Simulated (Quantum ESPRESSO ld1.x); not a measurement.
Results of a calculation; reference values are marked as such.
Question: The table gives one normalised radial function P(r) = r R(r) (large component) of Md58+ in [Kr] 4d7 (r in bohr). Code: ld1.x of Quantum ESPRESSO 7.5. Model: Dirac Kohn-Sham, relativistic LDA (MacDonald-Vosko exchange, VWN5 correlation), spin-unpolarised, spherical densities, point nucleus; open shells fill j = l - 1/2 first.

r	P
0.0005648	0.0001
0.0008225	0.0002
0.001198	0.0005
0.001745	0.0011
0.002541	0.0024
0.003701	0.0055
0.005434	0.0132
0.007914	0.0312
0.01153	0.0736
0.01679	0.1683
0.02445	0.3628
0.03561	0.7057
0.05186	1.1590
0.07614	1.4188
0.1109	0.8576
0.1615	-0.7307
0.2352	-2.1101
0.3426	-1.7415
0.499	-0.5366
0.7268	-0.0469
1.067	-0.0006

Which n and l does it have? It may be an empty orbital.

Answer: n = 4, l = 2: the number of nodes gives n - l - 1 = 1, the rise at small r points to l (for j = l - 1/2 the large component starts as r^gamma with gamma = sqrt(l^2 - (Z/c)^2) = 1.86 and the r^(l+1) term takes over further out; the orbital of l - 1 with the same j starts with the same power, but with a larger coefficient, and does not steepen), and the extent must fit the shell. The curve is that of 4d3/2; the two j differ most near the nucleus, where j = l - 1/2 has the larger amplitude, and in heavy atoms j = l - 1/2 is also the more compact. 4d3/2: eigenvalue -3811.7 eV, 1 radial node at r = 0.139 bohr, <r> = 0.269 bohr, 90 % of the charge inside 0.393 bohr.

Timing: the run behind this took 0.74 s of wall time on one thread of Intel Xeon at 2.6 GHz. The host was shared with other jobs.
